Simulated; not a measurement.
**Abstraction of F: CH7FSi2 + CH2Br → CH7Si2 + CH2BrF**

Gas-phase species: CH7FSi2 `F[SiH2]C[SiH3]`, singlet; CH2Br `[CH2]Br`, doublet; CH7Si2 `[SiH2]C[SiH3]`, doublet; CH2BrF (bromofluoromethane) `FCBr`, singlet. A radical takes F: the energy is the difference in strength between the Si–F bond broken and the C–F bond made.

Shapes, held fixed at every level: PBE0-D4/def2-TZVP. Flexible molecules stand in one conformer, not always the lowest. Programs: an electronic-structure code. Electronic energies: no zero-point or thermal term.

| level | kind | ΔE (kJ/mol) | less CCSD(T)/def2-TZVPP |
| --- | --- | --- | --- |
| MP2/def2-TZVPP | perturbation theory | +179.8 | -0.8 |
| PBE-D4/def2-TZVPP | GGA | +153.9 | -26.7 |
| B3LYP-D4/def2-TZVPP | global hybrid | +176.1 | -4.5 |
| PBE0-D4/def2-TZVPP | global hybrid | +165.0 | -15.6 |
| wB97X-V/def2-TZVPP | range-separated hybrid | +178.9 | -1.7 |
| B2PLYP/def2-TZVPP | double hybrid | +182.4 | +1.8 |
| CCSD(T)/def2-TZVPP | coupled cluster or CI | +180.6 | 0.0 |

The highest level, CCSD(T)/def2-TZVPP, gives ΔE = +180.6 kJ/mol; the levels span +153.9 to +182.4. The column of differences is taken from that level and isn't an error. No measured value is set beside it here. Open shells run unrestricted. Relativity is left out for Br. Outer-core shells of Br are correlated, in sets that cover them unevenly.

Time and hardware: 27 timed runs behind this (inputs of 4 to 11 atoms) took 0.8 to 80 s of wall time each (median 3.2 s), on 2 to 4 threads of Arm Neoverse V2 or Intel Xeon Platinum 8581C (where recorded). Some hosts were shared with other jobs. The program was a development build.
